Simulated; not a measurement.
The numbers below are computed, except where a source is named.
Fl I, configuration [Rn] 5f14 6d10 7s2 7p2 (a chosen configuration; the ground configuration is not known). Code: a radial shooting solver on a logarithmic mesh with Libxc functionals. Model: scalar-relativistic Kohn-Sham, RPBE, spin-polarised, spherical densities, point nucleus; open shells are filled with parallel spins first (spin-orbit coupling, left out, can overturn this in heavy ions).

Normalised radial functions P(r) = r R(r), r in bohr:

```
   r/bohr * 6p up (the largest magnitude, 1.15, reaches the edge; | marks zero)
 0.001609                             *
 0.001888                             *
 0.002233                             |*
 0.002621                             |*
 0.003076                             |*
 0.003638                             |*
  0.00427                             |*
 0.005011                             | *
  0.00588                             | *
 0.006956                             | *
 0.008162                             |  *
 0.009579                             |   *
  0.01124                             |   *
   0.0133                             |    *
   0.0156                             |    *
  0.01831                             |     *
  0.02149                             |     *
  0.02542                             |     *
  0.02983                             |    *
  0.03501                             |  *
  0.04141                             |*
   0.0486                           * |
  0.05703                         *   |
  0.06692                      *      |
  0.07917                     *       |
   0.0929                      *      |
    0.109                         *   |
   0.1279                             |*
   0.1513                             |     *
   0.1776                             |         *
   0.2084                             |         *
   0.2465                             |     *
   0.2893                           * |
   0.3395                   *         |
   0.3984              *              |
   0.4713                *            |
   0.5531                        *    |
   0.6491                             |      *
   0.7617                             |                 *
    0.901                             |                         *
    1.057                             |                          *
    1.241                             |                       *
    1.456                             |                 *
    1.723                             |          *
    2.021                             |     *
    2.372                             |  *
    2.806                             |*
    3.293                             *
    3.864                             *
    4.535                             *
    5.364                             *
    6.295                             *
    7.387                             *
    8.669                             *
    10.26                             *
    12.03                             *
```

6p up: eigenvalue -77.203 eV, 4 radial nodes at r = 0.0442, 0.125, 0.279, 0.595 bohr, <r> = 1.11 bohr, 90 % of the charge inside 1.57 bohr.

Time and hardware: the calculation behind this took 0.76 s (wall time) on one thread (processor not recorded).
